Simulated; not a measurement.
Coupled-cluster diagnostics for B4C⁺.

Geometry of the doublet (PBE0-D4/def2-SVP):

```xyz
5

B     0.4855    2.7371    0.8699
B    -0.2431   -1.3776   -0.4404
B    -0.5068   -2.8863   -0.9154
B     0.0149    0.1107    0.0350
C     0.2495    1.4161    0.4508
```

Correlated methods freeze 5 core orbitals. In CCSD on the charge 1 doublet the largest single amplitude is 0.25, so its Hartree–Fock determinant may place the open shell otherwise than the density functionals do. The geometry of the doublet was relaxed on an unsound state (⟨S²⟩ 2.20, where a pure state has 0.75). Another isomer (doublet) lies 2.65 eV lower at PBE0-D4/def2-TZVP; other spin states weren't run for this one.

Task: Estimate the CCSD(T) correlation energy, the shares of MP2 and (T), T1 and the reference's ⟨S²⟩ for: charge 1, doublet, own geometry in def2-TZVPP; and the rough time on 4 threads of Arm Neoverse V2 on a shared host.

Result: 
```tsv
state	basis	correlation (eV)	MP2 share (%)	(T) share (%)	T1	⟨S²⟩ (pure)	wall time	remarks
charge 1, doublet, own geometry	def2-TZVPP	-11.642	80.9	7.0	0.066	2.69 (0.75)	46 s	flagged by the program, large T1 (0.066), spin-contaminated (⟨S²⟩ 2.69)
```
Customary marks for T1 are 0.02 (closed shells), 0.045 (open shells) and about 0.05 (3d metals). T1 exceeds 0.02 in 1 of 1 rows and 0.045 in 1; the higher it lies, the less the single-reference result can be trusted.
